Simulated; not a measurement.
Coupled-cluster diagnostics for Cu(hfac)(PH3) (C₅H₄CuF₆O₂P).

Geometry of the singlet (PBE-D4/def2-SVP):

Cartesian coordinates in Å:
```
Cu 0.862 1.264 -0.882
O 0.884 -0.704 -1.028
C 0.176 -1.442 -0.276
C 0.340 -2.950 -0.569
F 1.640 -3.302 -0.487
F -0.087 -3.225 -1.821
F -0.356 -3.732 0.286
C -0.715 -1.054 0.746
C -0.973 0.292 1.080
C -2.007 0.582 2.192
F -1.473 1.394 3.127
F -2.440 -0.538 2.813
F -3.084 1.205 1.664
O -0.470 1.341 0.573
H -1.242 -1.838 1.301
P 1.946 2.793 -1.926
H 2.276 2.654 -3.314
H 3.265 3.120 -1.471
H 1.460 4.140 -2.010
```

Correlated methods freeze 27 core orbitals.

(1) Estimate the CCSD(T) correlation energy, the shares of MP2 and (T), T1 and the reference's ⟨S²⟩ for: charge 0, singlet, own geometry in def2-SVP; and the rough time on 2 threads of AMD EPYC 7R13 on a shared host and a share (18 GiB) of an NVIDIA H100 80GB HBM3.

Results:

(1) 
| state | basis | correlation (eV) | MP2 share (%) | (T) share (%) | T1 | ⟨S²⟩ (pure) | wall time | remarks |
| --- | --- | --- | --- | --- | --- | --- | --- | --- |
| charge 0, singlet, own geometry | def2-SVP | -72.330 | 96.6 | 3.0 | 0.019 | 0.00 (0.00) | 26 s | test for broken spin undecided |
Customary marks for T1 are 0.02 (closed shells), 0.045 (open shells) and about 0.05 (3d metals). T1 stays under 0.02 throughout.
